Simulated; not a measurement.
Reactions of CF₃NSi (`N#C[Si](F)(F)F`).

Gas-phase electronic energies from the program, PBE0-D4/def2-TZVP geometries. CCSD(T)/CBS adds triple-zeta CCSD(T) − MP2 to the extrapolated MP2 energy (def2 sets, frozen cores). This one scheme is used for every species. Functionals use def2-TZVPP. B3LYP here is the variant with VWN-RPA as its local correlation; programs differ in this. For Se outer-core shells are correlated without core-valence functions, which leaves a few kJ/mol of doubt a bond. Scalar relativity is left out up to krypton. Each species was taken in one conformer, which may not be the lowest.

```json
{"reaction": "`N#C[Si](F)(F)F` + `COCCCl` → `N#C[SiH](F)F` + `COC(F)CCl`", "PBE-D4 (kJ/mol)": "169", "B3LYP-D4 (kJ/mol)": "177", "B2PLYP (kJ/mol)": "182"}
{"reaction": "`N#C[Si](F)(F)F` + `N[SiH](O)O` → `O[SiH](O)N[Si](F)(F)F` + `C#N`", "PBE-D4 (kJ/mol)": "-60", "B3LYP-D4 (kJ/mol)": "-68", "B2PLYP (kJ/mol)": "-61"}
{"reaction": "`N#C[Si](F)(F)F` + `B[Se][SiH2]C` → `B[Si](F)(F)F` + `C[SiH2][Se]C#N`", "PBE-D4 (kJ/mol)": "151", "B3LYP-D4 (kJ/mol)": "154", "B2PLYP (kJ/mol)": "161"}
{"reaction": "`N#C[Si](F)(F)F` + `ClCCCl` → `N#C[Si](F)(F)Cl` + `FCCCl`", "PBE-D4 (kJ/mol)": "65", "B3LYP-D4 (kJ/mol)": "71", "B2PLYP (kJ/mol)": "76"}
```

(1) Give the CCSD(T)/CBS values in the same order. (An estimate is asked.)

Largest T1 diagnostic: 0.014, for `C#N`.

Results:

(1) The calculation gave: 187, -66, 167, 80 kJ/mol.

Wall times of runs on species here (3 to 12 atoms): PBE-D4/def2-TZVPP single point (13 runs), 0.35 to 2.8 s each on 2 to 4 threads, plus one NVIDIA H100 GPU for one of the runs; PBE0-D4/def2-TZVP vibrational analysis (7 runs), 3.6 s to 4.2 min each on 2 to 4 threads, plus one NVIDIA H100 GPU for one of the runs. They ran on various AMD EPYC and Arm Neoverse processors (where recorded). Some hosts and some GPUs were shared with other jobs. The program was a development build.
